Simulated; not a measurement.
Consider the ligand exchange at a Zn–O bond: `C[O][Zn][CH3]` + trimethylsilanol → `[CH3][Zn][O][Si](C)(C)C` + CH₃OH.

Computed with an electronic-structure code on PBE0-D4/def2-TZVP structures; ΔE is electronic, products minus reactants. CCSD(T)/CBS adds triple-zeta CCSD(T) − MP2 to the extrapolated MP2 energy (def2 sets, frozen cores). This one scheme is used for every species. Functionals use def2-TZVPP. B3LYP here is the variant with VWN-RPA as its local correlation; programs differ in this. HSE06 is defined as in plane-wave codes. Scalar relativity is left out up to krypton. One conformer a species, not always the lowest.

`C[O][Zn][CH3]`:

Cartesian coordinates in Å:
```
C 0.883 -1.418 -1.584
O -0.276 -0.775 -1.147
Zn -0.493 0.314 0.239
C -0.878 1.501 1.697
H 1.670 -0.715 -1.892
H 0.643 -2.037 -2.457
H 1.316 -2.085 -0.824
H -0.085 1.459 2.446
H -1.819 1.224 2.178
H -0.962 2.531 1.344
```

`C[Si](C)(C)O`:

```xyz
15

C     0.374   -0.446   -1.673
Si   -0.300    0.000    0.013
C     0.504   -1.085    1.307
C    -0.022    1.802    0.387
O    -1.949   -0.190    0.044
H     0.190   -1.497   -1.914
H     1.455   -0.284   -1.718
H    -0.089    0.163   -2.454
H     0.321   -2.145    1.111
H     0.118   -0.856    2.304
H     1.588   -0.937    1.324
H     1.045    2.043    0.393
H    -0.433    2.063    1.366
H    -0.507    2.434   -0.361
H    -2.295   -1.066   -0.129
```

`[CH3][Zn][O][Si](C)(C)C`:

```xyz
19

C     3.270    1.058    2.347
Zn    1.683    0.342    1.544
O     0.213   -0.354    0.856
Si   -0.801   -0.353   -0.418
C    -0.200    0.836   -1.740
C    -0.888   -2.078   -1.139
C    -2.507    0.171    0.148
H     3.137    2.115    2.584
H     3.506    0.525    3.270
H     4.120    0.962    1.668
H     0.795    0.558   -2.100
H    -0.872    0.844   -2.604
H    -0.146    1.860   -1.357
H    -1.585   -2.125   -1.981
H     0.092   -2.404   -1.498
H    -1.223   -2.796   -0.386
H    -2.490    1.183    0.561
H    -2.880   -0.501    0.925
H    -3.223    0.159   -0.679
```

CH₃OH:

Cartesian coordinates in Å:
```
C 0.146 0.236 0.223
O -0.833 -0.650 -0.269
H -0.246 0.666 1.145
H 0.354 1.058 -0.474
H 1.090 -0.271 0.458
H -0.510 -1.039 -1.083
```

```tsv
level	ΔE (kcal/mol)	difference from CCSD(T)/CBS
B3LYP-D4	-7.4	1.0
r2SCANh-D4	-7.3	1.1
HSE06-D4	-7.3	1.1
CAM-B3LYP-D4	-7.5	0.9
ωB97M-V	-7.4	1.0
PBE-QIDH	-7.8	0.6
revPBE	-5.5	2.9
BLYP	-5.5	2.9
r2SCAN	-6.7	1.7
PBE0	-6.7	1.7
B3LYP	-6.4	2.0
CCSD(T)/def2-SVP	-9.7	-1.3
CCSD(T)/def2-TZVPP	-8.4	0.0
MP2/def2-QZVPP	-8.3	0.1
SCS-MP2/def2-QZVPP	-8.4	0.0
MP2/CBS(def2)	-8.3	0.1
CCSD(T)/CBS	-8.4	0
```

Largest T1 diagnostic among the species: 0.015.

Leaving LDA and LC-ωPBE aside and taking each functional with its dispersion term where it has one, the values, not all of them listed here, spread over 2.2 kcal/mol, from BHLYP-D4 to PBE-D4. From BLYP to BHLYP (50 % exact exchange), in def2-TZVPP and without D4, ΔE moves by −1.9 kcal/mol.

CCSD(T)/CBS has its own doubt, a few kJ/mol, so smaller differences from it don't rank the levels.

Wall times of runs on species here (6 to 19 atoms): PBE-D4/def2-TZVPP single point (4 runs), 1.4 to 8 s each on 2 threads, plus one NVIDIA H100 GPU for one of the runs; MP2/def2-QZVPP single point, 6.5 s on one NVIDIA H100 GPU, with 2 threads; B3LYP-D4/def2-TZVPP single point (4 runs), 1.6 to 15 s each on 2 threads, plus one NVIDIA H100 GPU for one of the runs; CAM-B3LYP-D4/def2-TZVPP single point (4 runs), 1.4 to 10 s each on 2 threads, plus one NVIDIA H100 GPU for one of the runs; PBE0-D4/def2-TZVP relaxation (4 runs), 6 to 57 s each on 2 threads, plus one NVIDIA H100 GPU for 3 of the runs; PBE0-D4/def2-TZVP vibrational analysis (3 runs), 29 s to 2 min each on 2 threads, plus one NVIDIA H100 GPU for 2 of the runs. The processor was AMD EPYC 7R13 (where recorded). Some hosts and some GPUs were shared with other jobs. The program was a development build.
